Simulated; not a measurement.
The structure below was handed to an optimiser as a first guess. H3Si3 (charge -1), drawn as [SiH]#[Si][SiH2-].

```xyz
6

Si     0.4809    -0.0131     0.0064
Si    -1.7521     0.0399     0.0327
Si     2.3871    -0.0583    -0.0160
H     -2.4545     1.3229     0.1837
H     -2.5185    -1.1981    -0.1735
H      3.8571    -0.0932    -0.0333
```
Charge -1, spin multiplicity 1.

Q: Describe the outcome of relaxing it with PBE/def2-TZVPD, restricted as run.

A: After 23 energy evaluations the energy has fallen by 52.1 kcal/mol and it rearranges. Against the intended bonding: Newly counted as bonds: Si1–H6 (3.38 → 1.75 Å). The end point (Cs): minimum.

Final geometry:
```xyz
6

Si     0.6146     0.0446    -0.4250
Si    -1.3821    -0.0778     0.7966
Si     2.7145     0.0583    -0.8978
H     -1.9585     1.1835     0.1273
H     -2.0158    -1.0733    -0.1926
H      2.0273    -0.1353     0.5914
```

Another start of this set ends 12.0 kcal/mol lower at this level ([Si-]1=[SiH][SiH2]1; Cs). Bonds are judged by distance (1.2 times the sum of covalent radii, 1.32 for bridging hydrogen, 1.5 where pieces are held stiffly; atoms across a flat four-ring of two O, N, S or halogen bridges, and doubly bridged s-block atoms, are not joined).
